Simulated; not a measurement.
Program: an electronic-structure code.

Basis-set series for `CC1=CC(C(F)(F)F)=[O+][Ti-]([OH])([Cl])([Cl])[O]1`. Charge 0, multiplicity 1. All single points use the PBE0-D4/def2-TZVP geometry. It is one conformer, not always the lowest.

```tsv
functional	basis	functions	energy (Eh)	HOMO (eV)	LUMO (eV)
PBE0-D4	def2-TZVPP	559	-2487.98545	-8.28	-3.13
PBE0-D4	def2-QZVPP	1010	-2488.06490	-8.30	-3.15
ωB97M-V	def2-TZVPP	559	-2488.91606	-10.40	-1.06
ωB97M-V	def2-QZVPP	1010	-2488.99059	-10.43	-1.10
```

Task: Give the rows for def2-SVP. (Estimate.)

Result: The calculation gave: 
```json
{"functional": "PBE0-D4", "basis": "def2-SVP", "functions": "246", "energy (Eh)": "-2486.71536", "HOMO (eV)": "-8.18", "LUMO (eV)": "-3.08"}
{"functional": "ωB97M-V", "basis": "def2-SVP", "functions": "246", "energy (Eh)": "-2487.63039", "HOMO (eV)": "-10.26", "LUMO (eV)": "-0.96"}
```

Scalar relativity is left out up to krypton.

Wall times of runs on this molecule (19 atoms): PBE0-D4/def2-TZVPP single point, 2.4 s; PBE0-D4/def2-TZVP relaxation, 40 s. They ran on one NVIDIA H100 GPU, with 11 threads of AMD EPYC 7R13. The hosts were shared, so the times are rough. The program was a development build.
